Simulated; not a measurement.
A nudged elastic band was laid between two geometries of CH$_{7}$NOSi$_{2}$ (12 atoms, charge 0, multiplicity 1).

These are results of RKS B3LYP-D4/STO-3G, not measurements.

| Quantity | Value |
| --- | --- |
| movable images | 9 |
| climbing image | yes |
| spring | 5.0 eV/Å² |
| optimiser | quadratic models (default) |
| start path | through a guess of the saddle point |
| force threshold | 0.03 eV/Å |
| iteration limit | 60 |
| end points | relaxed |

Image 0:

```xyz
12
Properties=species:S:1:pos:R:3
N -0.665 -0.167 2.382
Si -0.845 -0.539 0.652
C 0.121 0.585 -0.516
O 1.638 0.503 -0.468
Si 0.995 0.038 -2.016
H 0.354 -0.206 2.645
H -0.922 0.839 2.559
H -2.251 -0.417 0.331
H -0.405 -1.901 0.458
H -0.231 1.636 -0.505
H 1.058 -1.362 -2.366
H 1.230 0.936 -3.123
```

Image 10:

```xyz
12
Properties=species:S:1:pos:R:3
N -0.697 0.323 2.270
Si -0.802 -0.407 0.650
C 0.222 0.620 -0.541
O 1.724 0.377 -0.557
Si 0.971 0.000 -2.079
H 0.301 0.311 2.601
H -1.198 -0.283 2.970
H -2.199 -0.397 0.271
H -0.340 -1.785 0.581
H -0.022 1.699 -0.500
H 0.871 -1.395 -2.440
H 1.246 0.881 -3.190
```

(1) What changes between the two ends?

(2) Give the energies along the band, and the barrier.

(3) What is the geometry of the highest image?

(4) What are the harmonic wavenumbers there?

Answers

(1) No bond is made or broken. The height of N1 over the plane of its neighbours goes from 0.44 to -0.44 Å.

(2) The run converged. The highest image is number 6 of 0 to 10, 0.137 eV above the first end and 0.080 eV above the last; the last end lies 0.057 eV above the first. A vibrational analysis at the climbing image gives one clearly imaginary mode, 352i cm⁻¹: a first-order saddle point. Limits of this set-up: minimal basis.

| image | path coordinate (Å) | energy (eV) | height of N1 over the plane of its neighbours (Å) |
| --- | --- | --- | --- |
| 0 | 0.00 | 0.000 | 0.44 |
| 1 | 0.23 | 0.001 | 0.44 |
| 2 | 0.46 | 0.004 | 0.44 |
| 3 | 0.69 | 0.014 | 0.42 |
| 4 | 0.92 | 0.044 | 0.35 |
| 5 | 1.15 | 0.105 | 0.16 |
| 6 | 1.38 | 0.137 | -0.07 |
| 7 | 1.66 | 0.102 | -0.32 |
| 8 | 1.93 | 0.072 | -0.42 |
| 9 | 2.20 | 0.059 | -0.43 |
| 10 | 2.47 | 0.057 | -0.44 |

(3) 
```xyz
12
Properties=species:S:1:pos:R:3:forces:R:3
N -0.623 0.089 2.298 0.00 0.00 -0.01
Si -0.715 -0.467 0.673 0.00 0.00 -0.01
C 0.265 0.600 -0.535 0.00 0.00 0.01
O 1.763 0.358 -0.634 0.00 0.00 0.00
Si 0.933 0.019 -2.125 0.00 0.00 0.00
H 0.223 0.006 2.880 0.00 0.00 0.00
H -1.451 0.358 2.847 0.00 0.00 0.00
H -2.114 -0.435 0.304 0.00 0.00 0.00
H -0.211 -1.821 0.532 0.00 0.00 0.00
H 0.028 1.679 -0.460 0.00 0.00 0.00
H 0.818 -1.366 -2.519 0.00 0.00 0.00
H 1.159 0.924 -3.227 0.00 0.00 0.00
```

(4) 352i, 52, 132, 175, 254, 310, 538, 597, 645, 689, 759, 807, 855, 902, 935, 1006, 1047, 1058, 1092, 1143, 1183, 1375, 1785, 2616, 2623, 2674, 2678, 3286, 3747, 3927 cm⁻¹.

Run time: 4.9 min on 1 thread of Arm Neoverse V1, on a shared host, peak memory 0.11 GiB.
